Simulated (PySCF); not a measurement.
Species: C7H10Cl (doublet state).
Geometry (GFN2-xTB, Å), atoms numbered from 1 in this order:
```xyz
18
C7H10Cl angstrom
Cl    -1.780    1.148    2.389
C     -1.795    0.703    0.693
C     -1.839   -0.740    0.327
C     -0.557    0.052    0.087
C     -0.095    0.398   -1.235
C      1.383    0.338   -1.322
C      1.778   -0.494   -0.095
C      0.684   -0.193    0.933
H     -2.348    1.422    0.105
H     -1.823   -1.463    1.127
H     -2.437   -1.026   -0.526
H     -0.737    0.706   -2.037
H      1.822    1.344   -1.256
H      1.733   -0.097   -2.261
H      1.757   -1.554   -0.354
H      2.772   -0.249    0.275
H      0.551   -1.004    1.648
H      0.924    0.715    1.491
```

The hyperfine couplings belong to this conformer and change with its torsions.

The species is `Cl[C@@H]1C[C@@]12[CH]CCC2` [radical].

Level of theory: UKS B3LYP, pcH-1 on C Cl H, non-relativistic, mean-field spin-orbit, GIAO (PySCF 2.14.0). Geometry: GFN2-xTB, one conformer, isolated molecule. The geometry wasn't refined by DFT: couplings that depend on bond lengths, twists or pyramidal angles can differ widely from those at the functional's own minimum. Stability of the SCF solution: not tested.

**Question.** Match the computed a_iso(13C) values +81.4, +78.4, +61.3, -39.5, -31.8, +5.8 MHz with the sites C2; C3; C4; C5; C6; C7.

**Answer.** 
```csv
site,a_iso (MHz),ρ(0) (bohr⁻³),position,distance from C5 (Å),spin population,largest |T| (MHz)
C2,+78.4,+0.0697,2 bonds from C5,2.59,+0.07,15.5
C3,+61.3,+0.0545,2 bonds from C5,2.60,+0.08,17.9
C4,-39.5,-0.0351,1 bond from C5,1.44,-0.10,4.4
C5,+81.4,+0.0725,largest spin population,0.00,+0.96,150.5
C6,-31.8,-0.0283,1 bond from C5,1.48,-0.08,2.1
C7,+5.8,+0.0052,2 bonds from C5,2.37,+0.01,2.1
```

ρ(0) is the spin density at the nucleus and T the dipolar tensor; a_iso includes a spin–orbit part. The largest Mulliken spin populations are on C5 (+0.96), C4 (-0.10), C3 (+0.08) and C6 (-0.08). C5 is the only atom above +0.15. The positive populations add up to 1.23 and the negative ones to -0.23, together 2S = 1. The angles at C5 add up to 359.9°, so it is planar; its axial dipolar tensor and the negative coupling of its proton fit spin in a p orbital normal to that plane.

β density exceeds α density at some nuclei, such as C4 (-0.0351), C6 (-0.0283) and H12 (-0.0131), spin density in bohr⁻³. In a single determinant that takes different orbitals for the two spins, that is spin polarisation.

The run took 2.2 min wall (with the writing of density and orbital grids) on Arm Neoverse V1, one thread, shared host with 32 logical CPUs at a one-minute load of 30, and the process peaked at 1.1 GiB of memory.
